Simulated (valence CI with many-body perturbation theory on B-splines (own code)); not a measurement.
# No⁹⁷⁺: what each term of the Hamiltonian does

Calculated by relativistic CI+MBPT: three valence electrons over a frozen Dirac-Fock core [He], a basis of 11 s, 11 p, 9 d, 7 f, 5 g, 2 h, 1 i functions for each j, with the one-electron correlation potential Σ1 (screened to all orders), the two-electron term Σ2, the three-electron term Σ3, Breit, model QED; selected single and double excitations, second order for the rest (own B-spline code, finite nucleus).

The last digits are not significant, and no measured levels were compared; by estimate large intervals hold to a few tenths of a per cent, small ones and those within an open d or f shell to about a per cent.

Each rung adds one term. CI alone is the Dirac-Coulomb CI over the frozen core; QED comes last and gives the full result, which names the levels. Energies are above (2s^2 2p1/2) J=1/2 on the same rung, in Ry.

Levels are named by their leading jj configuration (3d3/2^4 stands for four electrons in 3d with j = 3/2), which in mixed levels can hold well under half, so a name can repeat and another be missing. Letters in brackets count levels of one name in rising energy.

| Level | CI alone | + Σ1 | + Σ2 | + Σ3 | + Breit | Full |
| --- | --- | --- | --- | --- | --- | --- |
| (2s 2p1/2^2) J=1/2 | 35.0 | 34.9 | 34.9 | 34.9 | 40.0 | 35.7 |
| (2s^2 2p3/2) J=3/2 | 511.9 | 512.0 | 512.0 | 512.0 | 506.1 | 506.0 |
| (2s 2p1/2 2p3/2) J=3/2 [a] | 536.7 | 536.7 | 536.7 | 536.7 | 535.2 | 530.9 |
| (2s 2p1/2 2p3/2) J=5/2 | 542.2 | 542.2 | 542.1 | 542.1 | 538.1 | 533.9 |
| (2s 2p1/2 2p3/2) J=3/2 [b] | 550.1 | 550.1 | 550.0 | 550.0 | 547.5 | 543.2 |
| (2s 2p1/2 2p3/2) J=1/2 | 549.2 | 549.2 | 549.2 | 549.2 | 547.7 | 543.4 |
| (2p1/2^2 2p3/2) J=3/2 | 585.0 | 585.0 | 584.9 | 584.9 | 587.8 | 579.3 |
| (2s 2p3/2^2) J=5/2 | 1051.6 | 1051.7 | 1051.6 | 1051.6 | 1042.8 | 1038.6 |
| (2s 2p3/2^2) J=1/2 | 1062.3 | 1062.3 | 1062.3 | 1062.3 | 1055.8 | 1051.5 |
| (2s 2p3/2^2) J=3/2 | 1063.6 | 1063.7 | 1063.6 | 1063.6 | 1055.9 | 1051.6 |
| (2p1/2 2p3/2^2) J=3/2 | 1091.2 | 1091.2 | 1091.1 | 1091.1 | 1087.7 | 1079.1 |
| (2p1/2 2p3/2^2) J=5/2 | 1094.5 | 1094.5 | 1094.4 | 1094.4 | 1088.9 | 1080.3 |
| (2p1/2 2p3/2^2) J=1/2 | 1099.0 | 1099.0 | 1099.0 | 1099.0 | 1096.2 | 1087.6 |
| (2p3/2^3) J=3/2 | 1608.9 | 1608.9 | 1608.9 | 1608.9 | 1599.7 | 1591.1 |
| (2s^2 3s) J=1/2 | 1747.8 | 1747.9 | 1747.9 | 1747.9 | 1740.9 | 1741.4 |
| (2s^2 3p1/2) J=1/2 | 1758.9 | 1759.0 | 1759.0 | 1759.0 | 1753.2 | 1752.4 |
| (2s 2p1/2 3s) J=1/2 [a] | 1771.3 | 1771.3 | 1771.3 | 1771.3 | 1768.5 | 1764.8 |
| (2s 2p1/2 3s) J=3/2 | 1775.2 | 1775.2 | 1775.2 | 1775.2 | 1771.0 | 1767.3 |
| (2s 2p1/2 3s) J=1/2 [b] | 1779.0 | 1779.0 | 1779.0 | 1779.0 | 1775.5 | 1771.8 |

Question: How does the ionisation energy move along the ladder, and which term matters most?

Answer: CI alone 41312, + Σ1 41313, + Σ2 41313, + Σ3 41313, + Breit 41202, + QED 41189 eV. The largest step is Breit, -111 eV. NIST lists 41200 ± 400 eV (theoretical).

Cost: the run behind this took 99 s of wall time on one thread of Arm Neoverse V2. The host was shared, so the time is rough.
